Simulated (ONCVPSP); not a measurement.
Pseudopotential generation for technetium (Tc): ONCV, PBE, scalar-relativistic.

```json
{"Element": "technetium (Tc)", "Generator": "ONCVPSP 4.0.1", "Type": "optimised norm-conserving Vanderbilt (ONCV)", "Functional": "PBE", "Relativity": "scalar-relativistic", "Frozen core": "[Ar] 3d10 4s2", "Valence charge": "13", "Reference configuration": "4p6 4d5 5s1 (charge +1)", "Partial waves": "5s: rc 2.15 bohr, ncon 5, nbas 8, qcut 2.9 1/bohr, 1 projector; 4p: rc 2.00 bohr, ncon 3, nbas 6, qcut 7.7 1/bohr, 1 projector; 4d: rc 1.60 bohr, ncon 4, nbas 8, qcut 5.9 1/bohr, 2 projectors, debl 0.5 Ha", "Local potential": "polynomial inside 1.25 bohr (lpopt 5, dvloc0 -1 Ha)", "Core correction": "polynomial model core, fcfact 0.5"}
```

All-electron outer shells of the reference configuration (PBE, scalar-relativistic, ld1.x):

```json
{"shell": "4s", "level (eV)": "-80.94", "outermost node (bohr)": "0.50", "outermost maximum (bohr)": "0.95"}
{"shell": "4p", "level (eV)": "-52.92", "outermost node (bohr)": "0.51", "outermost maximum (bohr)": "1.03"}
{"shell": "4d", "level (eV)": "-14.10", "outermost node (bohr)": "0.50", "outermost maximum (bohr)": "1.27"}
{"shell": "5s", "level (eV)": "-11.39", "outermost node (bohr)": "1.27", "outermost maximum (bohr)": "2.62"}
```

Question: Does the generator finish with these settings?

Answer: No. ONCVPSP 4.0.1 stopped with "optimize: ERROR ps0norm > uunorm, code will stop": the continuity conditions at rc already need more norm inside rc than the all-electron wave has, so norm conservation cannot be met. It happened in the s channel.

The ONCVPSP run behind this lasted 0.26 s of wall time on one thread (processor not recorded).
